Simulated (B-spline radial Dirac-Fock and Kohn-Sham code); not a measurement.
# Form factor and incoherent scattering function of Tl

System: atomic thallium, [Xe] 4f14 5d10 6s1 6p2 (not the ground configuration).

Input file task.json (cfg lists n, l and occupation; rrms is the nuclear radius in fm):

```json
{"items": [{
  "Z": 81,
  "q": 0,
  "cfg": [[1, 0, 2], [2, 0, 2], [2, 1, 6], [3, 0, 2], [3, 1, 6], [3, 2, 10], [4, 0, 2], [4, 1, 6], [4, 2, 10], [4, 3, 14], [5, 0, 2], [5, 1, 6], [5, 2, 10], [6, 0, 1], [6, 1, 2]],
  "A": 205,
  "rrms": 5.4759,
  "do": ["scatter"],
  "s": [0.0, 0.05, 0.1, 0.15, 0.2, 0.25, 0.3, 0.35, 0.4, 0.45, 0.5, 0.6, 0.7, 0.8, 0.9, 1.0, 1.1, 1.2, 1.4, 1.6, 1.8, 2.0, 2.5, 3.0, 3.5, 4.0, 5.0, 6.0],
  "pz": [0, 0.1, 0.2, 0.3, 0.4, 0.5, 0.6, 0.8, 1.0, 1.2, 1.4, 1.6, 1.8, 2.0, 2.5, 3.0, 4.0, 5.0, 7.0, 10.0, 15.0, 20.0, 30.0, 40.0, 60.0, 100.0],
  "hv_scatter": [1000, 5000, 8047.8, 10000, 50000, 100000, 500000, 1000000]
}]}
```

Command: `python xray_run.py task.json out`

These are calculated numbers from a radial B-spline solver; the model is configuration-average Dirac-Fock orbitals. f₀ is the Fourier transform of the spherical electron density, S the Waller-Hartree incoherent function, and s = sin θ/λ.

```
s (Å⁻¹)      f₀       S
      0  81.000   0.000
   0.05  79.666   1.659
    0.1  76.518   4.674
   0.15  72.731   7.597
    0.2  68.789  10.306
   0.25  64.857  12.800
    0.3  61.046  15.157
   0.35  57.445  17.441
    0.4  54.107  19.677
   0.45  51.049  21.860
    0.5  48.266  23.980
    0.6  43.419  27.954
    0.7  39.320  31.468
    0.8  35.749  34.487
    0.9  32.563  37.092
      1  29.693  39.399
    1.1  27.116  41.505
    1.2  24.828  43.468
    1.4  21.109  47.069
    1.6  18.421  50.321
    1.8  16.522  53.275
      2  15.129  55.930
    2.5  12.546  61.201
      3  10.267  64.842
    3.5   8.285  67.476
      4   6.803  69.515
      5   5.173  72.513
      6   4.375  74.586
```

f₀ starts at the number of electrons, 81, and has fallen to half at s ≈ 0.67 Å⁻¹. The sum of ⟨r²⟩ over the electrons is 77.91 bohr². It fixes the forward electron scattering factor, f_e(0) = (a₀/3)Σ⟨r²⟩ = 13.743 Å.
